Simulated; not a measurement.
One change: `[GaH2][N]1BC1` becomes `CCN1BC1`.

PBE0-D4/def2-TZVP geometries, multiplicity 1. Each molecule was computed in one conformer, which needn't be the lowest.

Scalar relativity is left out up to krypton.

```tsv
property	`[GaH2][N]1BC1`
HOMO–LUMO gap (PBE0/def2-TZVPP) / eV	5.95
LUMO energy (PBE/def2-TZVPP) / eV	-2.43
HOMO–LUMO gap (ωB97M-V/def2-TZVPP) / eV	9.90
HOMO–LUMO gap (PBE/def2-TZVPP) / eV	3.91
HOMO–LUMO gap (B3LYP/def2-TZVPP) / eV	5.49
HOMO energy (B3LYP/def2-TZVPP) / eV	-7.34
```

Q: Give the same properties after the change, and the shifts. (An estimate is asked.)

A: the program gave:
| property | `CCN1BC1` | shift |
| --- | --- | --- |
| HOMO–LUMO gap (PBE0/def2-TZVPP) / eV | 7.47 | 1.52 |
| LUMO energy (PBE/def2-TZVPP) / eV | -0.63 | 1.80 |
| HOMO–LUMO gap (ωB97M-V/def2-TZVPP) / eV | 11.48 | 1.58 |
| HOMO–LUMO gap (PBE/def2-TZVPP) / eV | 5.30 | 1.39 |
| HOMO–LUMO gap (B3LYP/def2-TZVPP) / eV | 7.02 | 1.53 |
| HOMO energy (B3LYP/def2-TZVPP) / eV | -6.95 | 0.39 |

With PBE0 the HOMO rises by 0.39 eV and the LUMO rises by 1.91 eV, so the gap widens by about 1.52 eV. PBE moves the HOMO by 0.40 eV and ωB97M-V by 0.34 eV.

B3LYP here is the variant with VWN-RPA as its local correlation; programs differ in this.

Positive LUMOs are unbound, so they and the gaps depend on the basis.

Wall times of runs on species here (9 to 13 atoms): PBE0-D4/def2-TZVPP single point (2 runs), 2.1 to 4.2 s each on 2 to 4 threads; PBE0-D4/def2-TZVP vibrational analysis, 3.1 min on 2 threads. They ran on Arm Neoverse V1 or Arm Neoverse V2. The hosts were shared with other jobs. The program was a development build.
